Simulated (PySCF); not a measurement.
Job file and geometry (Å, from PBE0-D3(BJ)/def2-TZVP) of an NMR shielding run on Bromine Oxoborane (SMILES O=BBr), GIAO KT3/pcSseg-2 NMR shielding, non-relativistic, gas phase in PySCF; density fitting, a coarse starting grid and PySCF grid level 2 are the driver's defaults:

```
$ OMP_NUM_THREADS=1 python probes_run.py task.json out

{"job": {"kind": "nmr", "xc": "KT3", "basis": "pcSseg-2", "pop": false}, "charge": 0, "multiplicity": 1}
O     -1.410567     0.293026    -0.031506
B     -0.221681     0.109816    -0.041038
Br     1.590699    -0.174700    -0.054864
```

Task: Write the output of this run.

Result: 
```
coarse grid: 17696 points
cycle   1  E = -2684.7772956811  dE = -7.306e-01  |g| = 1.185e+00  |ddm| = 1.565e+00
cycle   2  E = -2681.3365993027  dE =  3.441e+00  |g| = 3.605e+00  |ddm| = 2.876e+00
cycle   3  E = -2684.9675637924  dE = -3.631e+00  |g| = 2.614e-01  |ddm| = 2.788e+00
cycle   4  E = -2684.9818302452  dE = -1.427e-02  |g| = 1.640e-01  |ddm| = 3.156e-01
cycle   5  E = -2684.9871404149  dE = -5.310e-03  |g| = 5.657e-02  |ddm| = 1.170e-01
cycle   6  E = -2684.9880543710  dE = -9.140e-04  |g| = 1.878e-02  |ddm| = 4.648e-02
cycle   7  E = -2684.9881245112  dE = -7.014e-05  |g| = 8.041e-03  |ddm| = 1.327e-02
cycle   8  E = -2684.9881323918  dE = -7.881e-06  |g| = 1.150e-03  |ddm| = 4.476e-03
final grid: 35496 points
cycle   9  E = -2684.9881288380  dE =  1.695e-06  |g| = 3.025e-03  |ddm| = 2.139e-03
cycle  10  E = -2684.9881127355  dE =  1.610e-05  |g| = 9.397e-03  |ddm| = 5.336e-03
cycle  11  E = -2684.9881307709  dE = -1.804e-05  |g| = 3.798e-04  |ddm| = 3.819e-03
cycle  12  E = -2684.9881308173  dE = -4.634e-08  |g| = 1.159e-04  |ddm| = 3.630e-04
cycle  13  E = -2684.9881308191  dE = -1.872e-09  |g| = 2.317e-06  |ddm| = 5.517e-05
cycle  14  E = -2684.9881308191  dE = -1.091e-11  |g| = 6.184e-07  |ddm| = 1.674e-06
converged SCF energy = -2684.9881308191

GIAO shielding tensors (ppm)
atom      isotropic    diamagn.    paramagn.     s11        s22        s33       span
  0 O       73.428     390.332    -316.903    -97.307    -97.305    414.897    512.204
  1 B       87.686     203.525    -115.840     16.899     16.899    229.260    212.361
  2 Br    2729.925    3129.564    -399.638   2528.284   2528.287   3133.205    604.922
```

Task: Turn these shieldings into chemical shifts. δ = σ(ref) − σ, references computed at the same level: $^{17}$O (325.30 ppm) vs H2O; $^{11}$B (98.26 ppm) vs BF3·OEt2; $^{79}$Br (2573.11 ppm) vs HBr.

Result: Averaging equivalent atoms: O 0: 251.9; B 1: 10.6; Br 2: -157 ppm. Unscaled 17O shifts of doubly bonded oxygen tend to come out too high, by tens of ppm or more. Experimental scales use liquid or dissolved standards, which lie at an offset from isolated H2O (liquid H2O: subtract about 36 ppm).

Relativistic effects, spin–orbit coupling among them, are left out; they matter for Br and for the light atoms bonded to it.

Size and cost of the density-fitted run: 135 basis functions, 4.4 s wall time on 1 thread of an AMD EPYC 9R45, shared host; peak memory 0.55 GiB.
